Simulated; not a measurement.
All-electron atom: Cf89+ in [He] 2s2 2p4 4s1 (not the ground configuration).

Method: Dirac Kohn-Sham, PBE, spin-unpolarised, spherical densities, finite nucleus; open shells fill j = l - 1/2 first; Fermi nuclear charge, rms radius 5.84 fm (estimated from 0.836 A^(1/3) + 0.57 fm); computed with a radial shooting solver on a logarithmic mesh with Libxc functionals.

Energy parts (eV):
| part | energy |
|---|---|
| total | -523873.42 |
| kinetic | 731201.25 |
| electron-nucleus | -1274502.83 |
| Hartree | 24239.23 |
| exchange-correlation | -4811.07 |

Orbitals (lengths in bohr, moments of r in powers of bohr):
| orbital | occ. | eigenvalue (eV) | <r> | small-component weight |
|---|---|---|---|---|
| 1s1/2 | 2 | -145938.0 | 0.01238 | 1.48e-01 |
| 2s1/2 | 2 | -35756.25 | 0.05016 | 3.66e-02 |
| 2p1/2 | 2 | -35178.23 | 0.04007 | 3.66e-02 |
| 2p3/2 | 2 | -29644.19 | 0.05060 | 3.05e-02 |
| 4s1/2 | 1 | -7963.997 | 0.2278 | 7.96e-03 |

The highest occupied level is 4s1/2 at -7964.0 eV. The density falls to 0.001 e/bohr^3 at r = 0.55 bohr. Summed over all electrons, <r^2> = 0.07567 bohr^2, which gives a Langevin (diamagnetic) susceptibility term of -0.0599 x 10^-6 cm^3/mol.

Cost: the calculation behind this took 0.03 s (wall time) on one thread (processor not recorded).
